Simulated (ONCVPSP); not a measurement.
# What one change does to a pseudopotential (Am (Z = 95), ONCV)

* Element: americium
* Generator: ONCVPSP 4.0.1
* Type: optimised norm-conserving Vanderbilt (ONCV)
* Functional: PBEsol
* Relativity: scalar-relativistic
* Frozen core: [Xe] 4f14 5d10 5f7
* Valence charge: 10
* Reference configuration: 6s2 6p6 7s2
* Partial waves: 6s+7s: rc 2.45 bohr, ncon 4, nbas 7, qcut 4.2 1/bohr, 3 projectors, debl 1.6 Ha; 6p: rc 2.30 bohr, ncon 4, nbas 9, qcut 5.3 1/bohr, 2 projectors, debl 3.1 Ha; d scattering state at 0.05 Ha: rc 2.20 bohr, ncon 3, nbas 7, qcut 5.2 1/bohr, local
* Local potential: the d channel
* Core correction: Teter function fitted to the true core (icmod 2), fcfact 0.3

Change: core correction Teter function fitted to the true core (icmod 2), fcfact 0.38.

Cutoffs: the cutoffs (Ha) at which the residual kinetic energy of the hardest occupied pseudo-wave falls to 1 and 0.1 mHa per electron; they do not see the model core or the augmentation charge, which bear on the density cutoff. Errors are all-electron minus pseudo energies relative to the spin-unpolarised reference configuration.

Problem. What does the change do?

Solution. The potential gets neither clearly harder nor softer (9.4 Ha and 12 Ha → 9.4 Ha and 12 Ha); of the 4 tests that both files solve, the error grows in 0 and shrinks in 3 by more than 15 % and 0.3 meV (median size 46.1 → 34.3 meV); neither file shows a bound ghost. A model core, the more so a compact one, raises the density cutoff, which this test does not measure.

```tsv
quantity	base	changed
cutoff, loose	9.4 Ha	9.4 Ha
cutoff, tight	12 Ha	12 Ha
bound ghosts	none	none
GHOST(+) flags under 300 eV	none	none
error for 6s2 6p6 7s1, meV [ΔE 6.42 eV]	-37	-30
error for 6s2 6p6 7s0, meV [ΔE 18.22 eV]	-208	-172
error for 6s2 6p6 7s1.5, meV [ΔE 2.57 eV]	-8.3	-7.2
error for 6s2 6p6 7s0 7p2, meV [ΔE 6.42 eV]	-55	-39
s: phases at 2.48 bohr within 0.05 rad from the reference energy up to (Ha; the scan ends near 5)	4.9	4.9
p: phases at 2.34 bohr within 0.05 rad from the reference energy up to (Ha; the scan ends near 5)	to the end of the scan	to the end of the scan
d: phases at 2.23 bohr within 0.05 rad from the reference energy up to (Ha; the scan ends near 5)	2.4	2.4
rms error of d²Exc/dni dnj with the model core, mHa	8.62	6.46
```

The phases are scanned on a grid, which can step over a narrow ghost, so a range of agreement may be shorter than given.

Run times: two timed runs behind this needed 4.8 s of wall time each, on one thread (processor not recorded).
